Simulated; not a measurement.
Reaction (ligand exchange at a B–C bond): `CC(C)BCl` + NH₃ → `NBCl` + `CCC`

Gas-phase electronic energies from the program, PBE0-D4/def2-TZVP geometries. CBS: MP2 limit from def2 TZ/QZ plus the TZ coupled-cluster correction, frozen cores. This one scheme is used for every species. Each species was taken in one conformer, which may not be the lowest.

| species | CCSD(T)/CBS(def2) energy (Eh) |
| --- | --- |
| `CC(C)BCl` | -603.58867 |
| NH₃ | -56.50880 |
| `NBCl` | -541.16722 |
| `CCC` | -118.98051 |

(1) Work out ΔE.

Largest T1 diagnostic among the species: 0.011.

Answers

(1) ΔE = (-541.16722) + (-118.98051) − (-603.58867) − (-56.50880) = -0.05026 Eh = -132.0 kJ/mol.

Leaving LDA and LC-ωPBE aside and taking each functional with its dispersion term where it has one, the values, not all of them listed here, spread over 11.2 kJ/mol, from CAM-B3LYP-D4 to revPBE-D4. At CCSD(T), def2-SVP lies −17.1 kJ/mol from the extrapolated value and def2-TZVPP −1.5 kJ/mol. The D4 term adds +7.8 kJ/mol with B3LYP and +4.6 kJ/mol with PBE0; it sums over pairs of atoms, weighted by their polarisabilities, and B3LYP, whose exchange is more repulsive, gets the larger term.

B3LYP here is the variant with VWN-RPA as its local correlation; programs differ in this.

Wall times of runs on species here (4 to 13 atoms): LC-wPBE/def2-TZVPP single point, 0.75 s on 2 threads; PBE0-D4/def2-TZVP vibrational analysis (4 runs), 7.5 s to 3.2 min each on 2 to 4 threads. They ran on AMD EPYC 7R13 or Arm Neoverse V1 (where recorded). Some hosts were shared, and the program was a development build.
